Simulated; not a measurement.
One change: `[CH3][Zn][CH2]S` becomes `[F][Zn][CH2]S`.

PBE0-D4/def2-TZVP geometries, multiplicity 1. Each molecule was computed in one conformer, which needn't be the lowest.

Scalar relativity is left out up to krypton.

| property | `[CH3][Zn][CH2]S` |
| --- | --- |
| LUMO energy (PBE0/def2-TZVPP) / eV | -0.29 |
| HOMO–LUMO gap (B3LYP/def2-TZVPP) / eV | 5.48 |
| HOMO–LUMO gap (PBE0/def2-TZVPP) / eV | 5.97 |
| HOMO energy (B3LYP/def2-TZVPP) / eV | -6.05 |
| HOMO energy (PBE/def2-TZVPP) / eV | -5.12 |
| LUMO energy (B3LYP/def2-TZVPP) / eV | -0.56 |

**Question.** Give the same properties after the change, and the shifts. (Estimate.)

**Answer.** Computed: 
```tsv
property	`[F][Zn][CH2]S`	shift
LUMO energy (PBE0/def2-TZVPP) / eV	-1.01	-0.72
HOMO–LUMO gap (B3LYP/def2-TZVPP) / eV	5.29	-0.19
HOMO–LUMO gap (PBE0/def2-TZVPP) / eV	5.81	-0.16
HOMO energy (B3LYP/def2-TZVPP) / eV	-6.62	-0.57
HOMO energy (PBE/def2-TZVPP) / eV	-5.67	-0.55
LUMO energy (B3LYP/def2-TZVPP) / eV	-1.33	-0.77
```

With PBE0 the HOMO falls by 0.56 eV and the LUMO falls by 0.72 eV, so the gap narrows by about 0.16 eV. PBE moves the HOMO by -0.55 eV and ωB97M-V by -0.55 eV.

B3LYP here is the variant with VWN-RPA as its local correlation; programs differ in this.

Positive LUMOs are unbound, so they and the gaps depend on the basis.

Wall times of runs on species here (7 to 10 atoms): PBE0-D4/def2-TZVPP single point (2 runs), 2.7 to 3.2 s each; B97M-V/def2-TZVPP single point, 8 s; wB97M-V/def2-TZVPP single point (2 runs), 9.5 to 13 s each; PBE0-D4/def2-TZVP relaxation (2 runs), 19 to 22 s each; PBE0-D4/def2-TZVP vibrational analysis, 78 s. They ran on 4 threads of AMD EPYC 7B13 (where recorded). Some hosts were shared with other jobs. The program was a development build.
